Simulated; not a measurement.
Start from `C[SiH2]BBr` and change one atom or group to get `C[SiH2]B[SiH3]`.

PBE0-D4/def2-TZVP geometries, multiplicity 1. Each molecule was computed in one conformer, which needn't be the lowest.

Scalar relativity is left out up to krypton.

```json
{"property": "size of the dipole moment (PBE/def2-TZVPP) / D", "`C[SiH2]BBr`": "0.65"}
{"property": "HOMO energy (ωB97M-V/def2-TZVPP) / eV", "`C[SiH2]BBr`": "-9.79"}
{"property": "HOMO–LUMO gap (ωB97M-V/def2-TZVPP) / eV", "`C[SiH2]BBr`": "9.49"}
{"property": "LUMO energy (PBE/def2-TZVPP) / eV", "`C[SiH2]BBr`": "-3.19"}
{"property": "LUMO energy (B3LYP/def2-TZVPP) / eV", "`C[SiH2]BBr`": "-2.44"}
{"property": "LUMO energy (ωB97M-V/def2-TZVPP) / eV", "`C[SiH2]BBr`": "-0.30"}
```

Question: Give the same properties after the change, and the shifts. (An estimate is asked.)

Answer: Computed: 
```tsv
property	`C[SiH2]B[SiH3]`	shift
size of the dipole moment (PBE/def2-TZVPP) / D	0.54	-0.11
HOMO energy (ωB97M-V/def2-TZVPP) / eV	-9.86	-0.07
HOMO–LUMO gap (ωB97M-V/def2-TZVPP) / eV	9.12	-0.37
LUMO energy (PBE/def2-TZVPP) / eV	-3.65	-0.46
LUMO energy (B3LYP/def2-TZVPP) / eV	-2.87	-0.43
LUMO energy (ωB97M-V/def2-TZVPP) / eV	-0.74	-0.44
```

With PBE0 the HOMO falls by 0.12 eV and the LUMO falls by 0.43 eV, so the gap narrows by about 0.31 eV. PBE moves the HOMO by -0.18 eV and ωB97M-V by -0.07 eV. Dipoles are sizes alone; their direction can turn.

B3LYP here is the variant with VWN-RPA as its local correlation; programs differ in this.

Spin–orbit coupling is left out; it splits and shifts lone-pair levels of the heavy atoms by tenths of an eV.

Wall times of runs on species here (10 to 13 atoms): PBE0-D4/def2-TZVPP single point (2 runs), 2.5 to 4.9 s each; wB97M-V/def2-TZVPP single point (2 runs), 8 to 20 s each; PBE0-D4/def2-TZVP relaxation (2 runs), 27 s to 2.1 min each. They ran on 4 threads of Arm Neoverse N1 or Intel Xeon at 2.6 GHz. The hosts were shared, and the program was a development build.
